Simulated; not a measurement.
Nudged elastic band run: C2H5AlBFO2

The input (input.yaml):

```yaml
crystal:
  periodic: [false, false, false]
  atoms:
    - { symbol: B, position_ang: [0.7997, -0.7158, 1.7354] }
    - { symbol: C, position_ang: [1.0853, 0.337, 0.531] }
    - { symbol: O, position_ang: [0.9156, -0.2564, -0.7396] }
    - { symbol: C, position_ang: [0.0194, 0.7054, -0.9406] }
    - { symbol: F, position_ang: [0.3137, 1.5818, -1.9465] }
    - { symbol: Al, position_ang: [-1.8582, -0.1088, -1.2552] }
    - { symbol: O, position_ang: [0.0941, 1.2769, 0.3347] }
    - { symbol: H, position_ang: [0.5803, -1.7943, 1.4903] }
    - { symbol: H, position_ang: [0.6983, -0.2566, 2.8765] }
    - { symbol: H, position_ang: [2.0838, 0.8324, 0.6702] }
    - { symbol: H, position_ang: [-2.517, -0.9519, -0.0313] }
    - { symbol: H, position_ang: [-2.1379, -0.7048, -2.6909] }
basis:
  gaussian: { orbitals: "6-31G" }
hamiltonian:
  xc: pbe
neb:
  order_check: false
  images: 9
  f_tol: 0.05
  max_iterations: 33
  final_atoms:
    - { symbol: B, position_ang: [0.7997, -0.7158, 1.7354] }
    - { symbol: C, position_ang: [1.0853, 0.337, 0.531] }
    - { symbol: O, position_ang: [0.2154, 1.44863, 0.58478] }
    - { symbol: C, position_ang: [1.33011, 2.17087, 0.65122] }
    - { symbol: F, position_ang: [1.541, 3.02351, -0.39523] }
    - { symbol: Al, position_ang: [1.40518, 3.22431, 2.43221] }
    - { symbol: O, position_ang: [2.22703, 1.09705, 0.68327] }
    - { symbol: H, position_ang: [0.5803, -1.7943, 1.4903] }
    - { symbol: H, position_ang: [0.6983, -0.2566, 2.8765] }
    - { symbol: H, position_ang: [1.08583, -0.1906, -0.46068] }
    - { symbol: H, position_ang: [1.46644, 2.35748, 3.80612] }
    - { symbol: H, position_ang: [0.52269, 4.53147, 2.51718] }
  initial_path:
    images:
      - { positions_ang: [[0.7997, -0.7158, 1.7354], [1.0853, 0.337, 0.531], [0.9156, -0.2564, -0.7396], [0.0194, 0.7054, -0.9406], [0.3137, 1.5818, -1.9465], [-1.8582, -0.1088, -1.2552], [0.0941, 1.2769, 0.3347], [0.5803, -1.7943, 1.4903], [0.6983, -0.2566, 2.8765], [2.0838, 0.8324, 0.6702], [-2.517, -0.9519, -0.0313], [-2.1379, -0.7048, -2.6909]] }
      - { positions_ang: [[0.80360875, -0.7165575, 1.73474325], [1.0922557, 0.32984563, 0.52562451], [0.90937425, -0.26524843, -0.74206009], [0.02162073, 0.70452723, -0.94082244], [0.31841991, 1.57503847, -1.95097431], [-1.86513102, -0.09193997, -1.24213138], [0.10934752, 1.27866932, 0.33217172], [0.75414231, -1.76483336, 1.56241422], [0.52107958, -0.30632507, 2.78373546], [2.0960637, 0.81571978, 0.65756889], [-2.52470694, -0.92498686, -0.01201152], [-2.1589745, -0.68900925, -2.67425831]] }
      - { positions_ang: [[0.80751749, -0.71731499, 1.73408649], [1.09921141, 0.32269126, 0.52024902], [0.9031485, -0.27409687, -0.74452018], [0.02384146, 0.70365447, -0.94104488], [0.32313982, 1.56827695, -1.95544861], [-1.87206204, -0.07507995, -1.22906276], [0.12459505, 1.28043865, 0.32964344], [0.92798463, -1.73536671, 1.63452844], [0.34385916, -0.35605015, 2.69097092], [2.1083274, 0.79903956, 0.64493777], [-2.53241388, -0.89807371, 0.00727696], [-2.180049, -0.6732185, -2.65761661]] }
      - { positions_ang: [[0.81142624, -0.71807249, 1.73342974], [1.10616711, 0.31553688, 0.51487353], [0.89692274, -0.2829453, -0.74698026], [0.02606219, 0.7027817, -0.94126731], [0.32785973, 1.56151542, -1.95992292], [-1.87899306, -0.05821992, -1.21599414], [0.13984257, 1.28220797, 0.32711516], [1.10182694, -1.70590007, 1.70664266], [0.16663874, -0.40577522, 2.59820638], [2.1205911, 0.78235934, 0.63230666], [-2.54012081, -0.87116057, 0.02656543], [-2.2011235, -0.65742774, -2.64097492]] }
      - { positions_ang: [[0.81533498, -0.71882998, 1.73277298], [1.11312282, 0.30838251, 0.50949805], [0.89069699, -0.29179374, -0.74944035], [0.02828293, 0.70190893, -0.94148975], [0.33257964, 1.55475389, -1.96439723], [-1.88592408, -0.0413599, -1.20292553], [0.15509009, 1.2839773, 0.32458688], [1.27566925, -1.67643342, 1.77875688], [-0.01058168, -0.45550029, 2.50544184], [2.1328548, 0.76567912, 0.61967554], [-2.54782775, -0.84424742, 0.04585391], [-2.22219799, -0.64163699, -2.62433322]] }
      - { positions_ang: [[0.81924373, -0.71958748, 1.73211623], [1.12007852, 0.30122814, 0.50412256], [0.88447124, -0.30064217, -0.75190044], [0.03050366, 0.70103617, -0.94171219], [0.33729956, 1.54799236, -1.96887154], [-1.8928551, -0.02449987, -1.18985691], [0.17033762, 1.28574662, 0.3220586], [1.44951157, -1.64696678, 1.85087109], [-0.1878021, -0.50522536, 2.41267731], [2.1451185, 0.7489989, 0.60704443], [-2.55553469, -0.81733428, 0.06514239], [-2.24327249, -0.62584624, -2.60769153]] }
      - { positions_ang: [[0.81533498, -0.71882998, 1.73277298], [1.11312282, 0.30838251, 0.50949805], [0.75065699, 0.04921226, -0.48456435], [0.29042493, 0.99500293, -0.62312575], [0.57803964, 1.84309589, -1.65414323], [-1.23324808, 0.6252621, -0.46544353], [0.58167609, 1.2480073, 0.39430088], [1.27566925, -1.67643342, 1.77875688], [-0.01058168, -0.45550029, 2.50544184], [1.9332608, 0.56107912, 0.39349954], [-1.75113975, -0.18237142, 0.81333791], [-1.69007999, 0.40561701, -1.58271722]] }
      - { positions_ang: [[0.81142624, -0.71807249, 1.73342974], [1.10616711, 0.31553688, 0.51487353], [0.61684274, 0.3990667, -0.21722826], [0.55034619, 1.2889697, -0.30453931], [0.81877973, 2.13819942, -1.33941492], [-0.57364106, 1.27502408, 0.25896986], [0.99301457, 1.21026797, 0.46654316], [1.10182694, -1.70590007, 1.70664266], [0.16663874, -0.40577522, 2.59820638], [1.7214031, 0.37315934, 0.17995466], [-0.94674481, 0.45259143, 1.56153343], [-1.1368875, 1.43708026, -0.55774292]] }
      - { positions_ang: [[0.80751749, -0.71731499, 1.73408649], [1.09921141, 0.32269126, 0.52024902], [0.4830285, 0.74892113, 0.05010782], [0.81026746, 1.58293647, 0.01404712], [1.05951982, 2.43330295, -1.02468661], [0.08596596, 1.92478605, 0.98338324], [1.40435305, 1.17252865, 0.53878544], [0.92798463, -1.73536671, 1.63452844], [0.34385916, -0.35605015, 2.69097092], [1.5095454, 0.18523956, -0.03359023], [-0.14234988, 1.08755429, 2.30972896], [-0.583695, 2.4685435, 0.46723139]] }
      - { positions_ang: [[0.80360875, -0.7165575, 1.73474325], [1.0922557, 0.32984563, 0.52562451], [0.34921425, 1.09877557, 0.31744391], [1.07018873, 1.87690323, 0.33263356], [1.30025991, 2.72840647, -0.70995831], [0.74557298, 2.57454803, 1.70779662], [1.81569152, 1.13478932, 0.61102772], [0.75414231, -1.76483336, 1.56241422], [0.52107958, -0.30632507, 2.78373546], [1.2976877, -0.00268022, -0.24713511], [0.66204506, 1.72251714, 3.05792448], [-0.0305025, 3.50000675, 1.49220569]] }
      - { positions_ang: [[0.7997, -0.7158, 1.7354], [1.0853, 0.337, 0.531], [0.2154, 1.44863, 0.58478], [1.33011, 2.17087, 0.65122], [1.541, 3.02351, -0.39523], [1.40518, 3.22431, 2.43221], [2.22703, 1.09705, 0.68327], [0.5803, -1.7943, 1.4903], [0.6983, -0.2566, 2.8765], [1.08583, -0.1906, -0.46068], [1.46644, 2.35748, 3.80612], [0.52269, 4.53147, 2.51718]] }
```

Run as:

```bash
$ dft run input.yaml --threads 1 --pin off --max-ram 2048MiB --backend cpu --events-out ev --progress --plain --runs-dir out
```

Output, in part (warnings, iteration lines):

```
WARN: NEB end point (image 0): max|allowed force component| = 7.315e0 eV/Å (the criterion of neb.relax_end_points is 1.000e-2). That is over neb.f_tol: it is no minimum, so the barrier can be far off. Relax it first
WARN: NEB end point (image 10): max|allowed force component| = 7.479e0 eV/Å (the criterion of neb.relax_end_points is 1.000e-2). That is over neb.f_tol: it is no minimum, so the barrier can be far off. Relax it first
NEB iter   1: max|band force component| = 1.712e2 eV/Å  barrier→ = 117.7925 eV  barrier← = 117.7094 eV  Δτ_max = 0.2000 Å  (537 SCF iters)
NEB iter   2: max|band force component| = 7.363e1 eV/Å  barrier→ = 54.0295 eV  barrier← = 53.9464 eV  Δτ_max = 0.2000 Å  (368 SCF iters)
NEB iter   3: max|band force component| = 3.186e1 eV/Å  barrier→ = 23.0733 eV  barrier← = 22.9901 eV  Δτ_max = 0.1979 Å  (331 SCF iters)
NEB iter   4: max|band force component| = 1.482e1 eV/Å  barrier→ = 8.8260 eV  barrier← = 8.7428 eV  Δτ_max = 0.1969 Å  (326 SCF iters)
NEB iter   5: max|band force component| = 6.352e0 eV/Å  barrier→ = 2.9779 eV  barrier← = 2.8948 eV  Δτ_max = 0.1976 Å  (280 SCF iters)
NEB iter   6: max|band force component| = 3.016e0 eV/Å  barrier→ = 0.9266 eV  barrier← = 0.8434 eV  Δτ_max = 0.1999 Å  (275 SCF iters)
NEB iter   7: max|band force component| = 2.566e0 eV/Å  barrier→ = 0.0832 eV  barrier← = 0.0000 eV  Δτ_max = 0.1992 Å  (277 SCF iters)
NEB iter   8: max|band force component| = 1.749e0 eV/Å  barrier→ = 0.0832 eV  barrier← = 0.0000 eV  Δτ_max = 0.2000 Å  (273 SCF iters)
NEB iter   9: max|band force component| = 9.484e-1 eV/Å  barrier→ = 0.0832 eV  barrier← = 0.0000 eV  Δτ_max = 0.2000 Å  (284 SCF iters)
NEB iter  10: max|band force component| = 7.922e-1 eV/Å  barrier→ = 0.0832 eV  barrier← = 0.0000 eV  Δτ_max = 0.2000 Å  (281 SCF iters)
NEB iter  11: max|band force component| = 7.613e-1 eV/Å  barrier→ = 0.0832 eV  barrier← = 0.0000 eV  Δτ_max = 0.1994 Å  (271 SCF iters)
NEB iter  12: max|band force component| = 1.709e0 eV/Å  barrier→ = 0.0832 eV  barrier← = 0.0000 eV  Δτ_max = 0.1012 Å  (278 SCF iters)
NEB iter  13: max|band force component| = 6.570e-1 eV/Å  barrier→ = 0.0832 eV  barrier← = 0.0000 eV  Δτ_max = 0.1993 Å  (275 SCF iters)
NEB iter  14: max|band force component| = 3.840e-1 eV/Å  barrier→ = -1.4539 eV  barrier← = -1.5371 eV  CI = image 6  Δτ_max = 0.2000 Å  (273 SCF iters)
NEB iter  15: max|band force component| = 4.432e-1 eV/Å  barrier→ = -1.4565 eV  barrier← = -1.5397 eV  CI = image 6  Δτ_max = 0.1000 Å  (270 SCF iters)
NEB iter  16: max|band force component| = 5.615e-1 eV/Å  barrier→ = -1.4567 eV  barrier← = -1.5399 eV  CI = image 6  Δτ_max = 0.0501 Å  (281 SCF iters)
NEB iter  17: max|band force component| = 2.896e-1 eV/Å  barrier→ = -1.4570 eV  barrier← = -1.5402 eV  CI = image 6  Δτ_max = 0.0502 Å  (274 SCF iters)
NEB iter  18: max|band force component| = 4.479e-1 eV/Å  barrier→ = -1.4577 eV  barrier← = -1.5409 eV  CI = image 6  Δτ_max = 0.0502 Å  (280 SCF iters)
NEB iter  19: max|band force component| = 4.718e-1 eV/Å  barrier→ = -1.4588 eV  barrier← = -1.5420 eV  CI = image 6  Δτ_max = 0.1000 Å  (270 SCF iters)
NEB iter  20: max|band force component| = 5.416e-1 eV/Å  barrier→ = -1.4613 eV  barrier← = -1.5445 eV  CI = image 6  Δτ_max = 0.1001 Å  (282 SCF iters)
NEB iter  21: max|band force component| = 3.919e-1 eV/Å  barrier→ = -1.4660 eV  barrier← = -1.5492 eV  CI = image 6  Δτ_max = 0.1987 Å  (281 SCF iters)
NEB iter  22: max|band force component| = 2.378e-1 eV/Å  barrier→ = -1.4741 eV  barrier← = -1.5573 eV  CI = image 6  Δτ_max = 0.2000 Å  (286 SCF iters)
NEB iter  23: max|band force component| = 5.663e-1 eV/Å  barrier→ = -1.4883 eV  barrier← = -1.5715 eV  CI = image 6  Δτ_max = 0.1012 Å  (279 SCF iters)
NEB iter  24: max|band force component| = 4.725e-1 eV/Å  barrier→ = -1.4950 eV  barrier← = -1.5782 eV  CI = image 6  Δτ_max = 0.1011 Å  (279 SCF iters)
NEB iter  25: max|band force component| = 6.960e-1 eV/Å  barrier→ = -1.5014 eV  barrier← = -1.5845 eV  CI = image 6  Δτ_max = 0.0504 Å  (274 SCF iters)
NEB iter  26: max|band force component| = 3.803e-1 eV/Å  barrier→ = -1.5047 eV  barrier← = -1.5878 eV  CI = image 6  Δτ_max = 0.1005 Å  (281 SCF iters)
NEB iter  27: max|band force component| = 4.406e-1 eV/Å  barrier→ = -1.5072 eV  barrier← = -1.5903 eV  CI = image 6  Δτ_max = 0.0996 Å  (278 SCF iters)
NEB iter  28: max|band force component| = 4.189e-1 eV/Å  barrier→ = -1.5087 eV  barrier← = -1.5919 eV  CI = image 6  Δτ_max = 0.2000 Å  (275 SCF iters)
NEB iter  29: max|band force component| = 2.082e-1 eV/Å  barrier→ = -1.5107 eV  barrier← = -1.5939 eV  CI = image 6  Δτ_max = 0.1997 Å  (267 SCF iters)
NEB iter  30: max|band force component| = 6.951e-1 eV/Å  barrier→ = -1.5130 eV  barrier← = -1.5962 eV  CI = image 6  Δτ_max = 0.1002 Å  (272 SCF iters)
NEB iter  31: max|band force component| = 2.862e-1 eV/Å  barrier→ = -1.5142 eV  barrier← = -1.5973 eV  CI = image 6  Δτ_max = 0.1400 Å  (275 SCF iters)
NEB iter  32: max|band force component| = 2.751e-1 eV/Å  barrier→ = -1.5158 eV  barrier← = -1.5990 eV  CI = image 6  Δτ_max = 0.1135 Å  (269 SCF iters)
NEB iter  33: max|band force component| = 2.477e-1 eV/Å  barrier→ = -1.5167 eV  barrier← = -1.5998 eV  CI = image 6  Δτ_max = 0.0841 Å  (282 SCF iters)
Error: NEB band did not converge after 33 iterations: max|band force component| = 2.48e-1 eV/Å (threshold 5.0e-2); raise `neb.max_iterations` in a new run, which can start from the last band evaluated (`neb.initial_path`, with `crystal.atoms` and `neb.final_atoms` set to its first and last images), …
```

The run ended unconverged. The band didn't meet its force threshold, so its energies are provisional: the largest band force was still 0.25 eV/Å, and over the last iterations the top stayed at 0.08 eV. The end points aren't both relaxed to the band's threshold either. Inner images lie below an end point, which means an intermediate or an end that isn't the lowest structure nearby. Limits of this set-up: no polarisation functions.

Final band (atoms are numbered from 1 in the order of the input):

```
image  path coordinate (Å)  energy (kJ/mol)  dihedral H8–B1–C2–O3 (°)
    0                 0.00              0.0                         4
    1                 1.44           -165.3                        16
    2                 2.88           -151.4                        18
    3                 4.33           -149.6                        66
    4                 5.77           -158.9                        88
    5                 7.21           -167.0                        97
    6                 8.65           -146.3                       131
    7                 9.64           -159.7                       175
    8                10.64           -166.9                      -170
    9                11.63           -154.0                       169
   10                12.62              8.0                       124
```

Time of the run: 15 min on 1 thread of Intel(R) Xeon(R) Platinum 8488C (Sapphire Rapids) (shared host), peak memory 0.16 GiB.
